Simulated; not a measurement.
Consider the redistribution: `Cl[SiH2][SeH]` + `CSC#[C][AlH2]` → `CSC#C[SeH]` + `[AlH2][SiH2]Cl`.

Calculated with an electronic-structure code (gas phase, PBE0-D4/def2-TZVP geometries, no zero-point term in ΔE). CCSD(T)/CBS is the MP2 limit (def2-TZVPP, def2-QZVPP) plus CCSD(T) − MP2 in def2-TZVPP, frozen cores. DFT in def2-TZVPP. For Se outer-core shells are correlated without core-valence functions, which leaves a few kJ/mol of doubt a bond. Scalar relativity is left out up to krypton. One conformer a species, not always the lowest.

CCSD(T)/CBS gives +41.3 kcal/mol.

Problem. Another level gave +40.1 kcal/mol. Which?
A. r2SCAN/def2-TZVPP
B. PBE0/def2-TZVPP
C. PBE/def2-TZVPP
D. ωB97M-V/def2-TZVPP

Solution. A. r2SCAN 40.1, PBE0 37.0, PBE 35.2, ωB97M-V 41.3 kcal/mol.

Largest T1 diagnostic among the species: 0.013.

In def2-TZVPP, CCSD(T) changes the Hartree–Fock value by −3.4 kcal/mol (the triples alone add −0.2 kcal/mol) and MP2 changes it by −1.2 kcal/mol. From PBE to PBE0 (25 % exact exchange), in def2-TZVPP and without D4, ΔE moves by +1.8 kcal/mol.

CCSD(T)/CBS has its own doubt, a few kJ/mol and more with outer-core shells, so smaller differences from it don't rank the levels.

Wall-clock times of runs on species here (6 to 10 atoms): PBE0-D4/def2-TZVPP single point (4 runs), 2.4 to 3.3 s each; PBE0-D4/def2-TZVP vibrational analysis (3 runs), 69 s to 2.4 min each. They ran on 2 to 4 threads of Arm Neoverse V1 (where recorded). Some hosts were shared with other jobs. The program was a development build.
